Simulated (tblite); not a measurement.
C6H7B2F.
Atom-mapped SMILES: `[CH2:1]=[C:2]([F:3])[C:4]1=[CH:5][BH:6][CH:7]=[CH:8][BH:9]1` (hydrogens: H10, H11 on C1; H12 on C5; H13 on B6; H14 on C7; H15 on C8; H16 on B9)

Computed with GFN2-xTB (tblite), gas phase: L-BFGS steps from a force-field or distance-geometry start until the largest atomic force falls under 0.01 eV/Å.

Step 7: E = -639.6447 eV
```
atom  x, y, z in Å  |  force x, y, z in eV/Å
C1      2.7364    0.8908   -0.0769    0.151   0.131   0.058
C2      1.9608   -0.1508   -0.3568    0.044   0.010  -0.163
F3      2.5313   -1.2538   -0.9124   -0.041   0.038   0.085
C4      0.5218   -0.2040   -0.1553   -0.059  -0.200  -0.065
C5     -0.1824   -1.3134   -0.5097   -0.105  -0.008   0.055
B6     -1.6890   -1.4409   -0.1751    0.012  -0.129  -0.115
C7     -2.4545   -0.1863    0.3225    0.062   0.043  -0.023
C8     -1.7647    0.9134    0.6858   -0.002  -0.042  -0.020
B9     -0.2669    1.0493    0.3281   -0.089   0.215   0.158
H10     3.7971    0.9081   -0.2600   -0.065  -0.115  -0.014
H11     2.2854    1.7675    0.3441    0.172   0.022   0.027
H12     0.3507   -2.1533   -0.9486    0.029   0.080   0.011
H13    -2.2047   -2.4939   -0.1962   -0.007   0.010   0.047
H14    -3.5292   -0.1977    0.4692   -0.047  -0.045   0.014
H15    -2.3019    1.7515    1.1210   -0.011  -0.011   0.017
H16     0.2022    2.1225    0.3088   -0.043   0.002  -0.073
```

Step 8: E = -639.6496 eV
```
atom  x, y, z in Å  |  force x, y, z in eV/Å
C1      2.7388    0.8917   -0.0744    0.080   0.064   0.020
C2      1.9593   -0.1476   -0.3567    0.001   0.066  -0.143
F3      2.5256   -1.2524   -0.9087    0.014   0.003   0.052
C4      0.5191   -0.2021   -0.1596   -0.043  -0.111   0.031
C5     -0.1820   -1.3157   -0.5048   -0.091  -0.016  -0.035
B6     -1.6886   -1.4470   -0.1771   -0.033  -0.053  -0.046
C7     -2.4527   -0.1908    0.3247    0.048   0.082  -0.077
C8     -1.7645    0.9127    0.6809   -0.036  -0.060   0.055
B9     -0.2685    1.0548    0.3292   -0.040   0.064   0.081
H10     3.7968    0.9040   -0.2620    0.008  -0.121  -0.012
H11     2.2970    1.7720    0.3464    0.127   0.040   0.039
H12     0.3515   -2.1512   -0.9527    0.031   0.074   0.046
H13    -2.2105   -2.4962   -0.1939    0.010  -0.009   0.028
H14    -3.5288   -0.1957    0.4668   -0.021  -0.076   0.031
H15    -2.3003    1.7472    1.1241   -0.038   0.002  -0.007
H16     0.2001    2.1253    0.3065   -0.018   0.050  -0.062
```

Question: Estimate the geometry and energy of step 9. (The exact step hangs on the optimiser's Hessian estimate; all steps are aligned on step 8, rigid shifts and turns removed.)

Answer: E = -639.6529 eV, largest force 0.133 eV/Å
```
atom  x, y, z in Å  |  force x, y, z in eV/Å
C1      2.7411    0.8930   -0.0726    0.011  -0.009  -0.019
C2      1.9583   -0.1440   -0.3591   -0.044   0.085  -0.087
F3      2.5225   -1.2515   -0.9056    0.046  -0.006   0.024
C4      0.5169   -0.2020   -0.1615   -0.039  -0.025   0.070
C5     -0.1835   -1.3178   -0.5027   -0.035   0.035  -0.062
B6     -1.6891   -1.4514   -0.1791   -0.060   0.020   0.003
C7     -2.4511   -0.1924    0.3245   -0.030   0.021  -0.109
C8     -1.7650    0.9115    0.6790   -0.016   0.002   0.106
B9     -0.2699    1.0587    0.3312    0.006  -0.049   0.017
H10     3.7972    0.8992   -0.2636    0.061  -0.118  -0.011
H11     2.3066    1.7756    0.3486    0.096   0.055   0.044
H12     0.3526   -2.1486   -0.9543    0.038   0.039   0.046
H13    -2.2140   -2.4980   -0.1920    0.009  -0.032   0.016
H14    -3.5287   -0.1960    0.4658    0.019  -0.085   0.030
H15    -2.3001    1.7446    1.1258   -0.054   0.001  -0.016
H16     0.1986    2.1281    0.3039   -0.009   0.065  -0.052
```

The energy changes by -0.0032 eV. The first-order estimate −F·Δx gives -0.0044 eV and the mean of the old and new forces, exact on a quadratic surface, -0.0032 eV. The step makes an angle of 52° with the force vector and moves no atom by more than 0.010 Å.

The cost below is that of the whole relaxation. The run took 0.75 s wall on Arm Neoverse N1, one thread, shared host with 64 logical CPUs at a one-minute load of 20.
